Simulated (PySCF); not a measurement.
**Rn²⁺: ionisation energy**

Rn²⁺ [Xe] 4f14 5d10 6s2 6p4 (3P) → Rn³⁺ [Xe] 4f14 5d10 6s2 6p3 (4S), as a difference of total energies. Computed with PySCF 2.14 in aug-cc-pVQZ-PP with one added diffuse shell each of s, p, d, f, g type with ECP60MDF (8s8p6d4f3g, 117 functions), with scalar relativity through the core potential. Correlated levels: valence: 5s2 5p6 5d10 frozen. The calculations carry no spin-orbit coupling.

```csv
method,ionisation energy (eV)
UHF,27.526
LDA,29.039
PBE,28.667
PBE0,28.673
r2SCAN,28.604
wB97X-V,28.835
revPBE,28.559
M06,28.629
MP2 (valence),28.274
SCS-MP2 (valence),28.362
```

Question: How much does correlation contribute at MP2 (valence)?

Answer: 28.274 − (27.526) = 0.748 eV, measured against UHF.

Spin-orbit coupling is strong in these open shells (close to jj coupling). The scalar numbers leave it out and a first-order estimate fails, so it can dominate the gap to the real levels.

Errors of the correlated levels include the incompleteness of this basis and the frozen core.

For comparison: 29.4 ± 1 eV (semi-empirical (NIST evaluation); NIST Atomic Spectra Database, ionization energies).
